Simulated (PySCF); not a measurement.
Isomers of C4H11NSi2, mass 129.043 u with the commonest isotopes. Method: PBE0/def2-SVPD in PySCF (dipole) on a GFN2-xTB geometry, gas phase. One conformer each, none proved a minimum here; rigid rotors.

**Question.** Order these by rotational constant A, largest first.
A. `[CH3:1][C@H:2]([C:3]#[N:4])[CH:5]([SiH3:6])[SiH3:7]` with C1–C2–C5–Si6 -174°
B. `[CH3:1][N:2]([CH3:3])[SiH2:4][C:5]#[C:6][SiH3:7]` with C1–N2–Si4–C5 165°
C. `[CH2:1]=[CH:2][N:3]1[SiH2:4][CH2:5][CH2:6][SiH2:7]1` with C1–C2–N3–Si4 176°, C2–N3–Si4–C5 -170°, N3–Si4–C5–C6 -29°, Si4–C5–C6–Si7 36°, C5–C6–Si7–N3 -27°

**Answer.** B (4409 MHz), C (2852 MHz), A (1790 MHz).

**Question.** Order these by rotational constant B, smallest first.
A. `[CH2:1]=[CH:2][N:3]1[SiH2:4][CH2:5][CH2:6][SiH2:7]1` with C1–C2–N3–Si4 176°, C2–N3–Si4–C5 -170°, N3–Si4–C5–C6 -29°, Si4–C5–C6–Si7 36°, C5–C6–Si7–N3 -27°
B. `[CH3:1][N:2]([CH3:3])[SiH2:4][C:5]#[C:6][SiH3:7]` with C1–N2–Si4–C5 165°
C. `[CH3:1][C@H:2]([C:3]#[N:4])[CH:5]([SiH3:6])[SiH3:7]` with C1–C2–C5–Si6 -174°

**Answer.** B (636.7 MHz), C (1453 MHz), A (1548 MHz).

**Question.** Order these by radius of gyration √(Σ m r²/M), smallest first.
A. `[CH3:1][C@H:2]([C:3]#[N:4])[CH:5]([SiH3:6])[SiH3:7]` with C1–C2–C5–Si6 -174°
B. `[CH2:1]=[CH:2][N:3]1[SiH2:4][CH2:5][CH2:6][SiH2:7]1` with C1–C2–N3–Si4 176°, C2–N3–Si4–C5 -170°, N3–Si4–C5–C6 -29°, Si4–C5–C6–Si7 36°, C5–C6–Si7–N3 -27°
C. `[CH3:1][N:2]([CH3:3])[SiH2:4][C:5]#[C:6][SiH3:7]` with C1–N2–Si4–C5 165°

**Answer.** B (1.953 Å), A (2.040 Å), C (2.629 Å).

| SMILES | point group | Ia (u·Å²) | Ib (u·Å²) | Ic (u·Å²) | κ | μa (D) | μb (D) | μc (D) |
| --- | --- | --- | --- | --- | --- | --- | --- | --- |
| C=CN1[SiH2]CC[SiH2]1 | C1 | 177.22 | 326.47 | 480.76 | -0.45 | 1.64 | 0.01 | 0.01 |
| C[C@H](C#N)C([SiH3])[SiH3] | C1 | 282.29 | 347.70 | 444.25 | -0.03 | 0.95 | 1.75 | 3.39 |
| CN(C)[SiH2]C#C[SiH3] | C1 | 114.62 | 793.74 | 874.84 | -0.97 | 0.49 | 0.63 | 0.09 |

Cost: 3 timed runs behind this (TDDFT PBE0/def2-SVPD; inputs of 18 atoms) took 46 to 88 s of wall time each, on one thread of various AMD EPYC, Arm Neoverse and Intel Xeon processors. The hosts were shared, so the times are rough.
